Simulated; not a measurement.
Reactions of `BCB(C)C`.

Gas-phase electronic energies from the program, PBE0-D4/def2-TZVP geometries. CBS: MP2 limit from def2 TZ/QZ plus the TZ coupled-cluster correction, frozen cores. This one scheme is used for every species, atoms too. DFT in def2-TZVPP. B3LYP here is the variant with VWN-RPA as its local correlation; programs differ in this. Open shells (•) are unrestricted, without spin–orbit coupling. Spin–orbit coupling would lower the free atoms: a little for B, C. Bonds to Ga are less sure, by a few kJ/mol each and by 10 to 20 or more in all where they break to atoms, as the def2 sets lack core-valence functions. Scalar relativity is left out up to krypton. Each species was taken in one conformer, which may not be the lowest. Close contacts that the SMILES don't draw, and that count in the energies: S···B 2.35 Å in `CB(C)CS`.

| reaction | CCSD(T)/CBS(def2) (kJ/mol) |
| --- | --- |
| `BCB(C)C` + H–F → `BCB(C)F` + CH₄ | -147 |
| `BCB(C)C` + `N[SiH2]CF` → `CB(C)N` + `BC[SiH2]CF` | ? |
| `BCB(C)C` + `[NH2][GaH2]` → `B[NH][GaH2]` + `CB(C)C` | -113 |
| `BCB(C)C` + H₂S → `CB(C)CS` + BH₃ | ? |
| `BCB(C)C` + H–F → `CB(C)F` + `BC` | ? |
| `BCB(C)C` + CH₃NH₂ → `CB(C)CN` + `BC` | 17 |
| `BCB(C)C` + `O=CO` → `CB(C)OC=O` + `BC` | -90 |
| `BCB(C)C` + `N[SiH3]` → `CB(C)N[SiH3]` + `BC` | -109 |
| `BCB(C)C` + `C=C=NC` → `CB(C)C` + `BCN=C=C` | 19 |
| `BCB(C)C` → 2 B• + 3 C• + 10 H• | 5742 |

(1) Fill in the missing values. (Best estimate.)

Largest T1 diagnostic: 0.016, for `O=CO`.

Answers

(1) The program gave: `BCB(C)C` + `N[SiH2]CF` → `CB(C)N` + `BC[SiH2]CF`: -80.4 kJ/mol; `BCB(C)C` + H₂S → `CB(C)CS` + BH₃: +69.2 kJ/mol; `BCB(C)C` + H–F → `CB(C)F` + `BC`: -129.1 kJ/mol.

Wall-clock times of runs on species here (2 to 15 atoms): PBE0-D4/def2-TZVPP single point (23 runs), 0.15 to 3.9 s each; PBE0-D4/def2-TZVP relaxation (23 runs), 0.6 s to 1.7 min each; CCSD(T)/def2-TZVPP single point (23 runs), 0.25 s to 15 min each; PBE0-D4/def2-TZVP vibrational analysis (20 runs), 1.2 s to 4.8 min each. They ran on 2 to 4 threads of various AMD EPYC, Arm Neoverse and Intel Xeon processors (where recorded). Some hosts were shared, and the program was a development build.
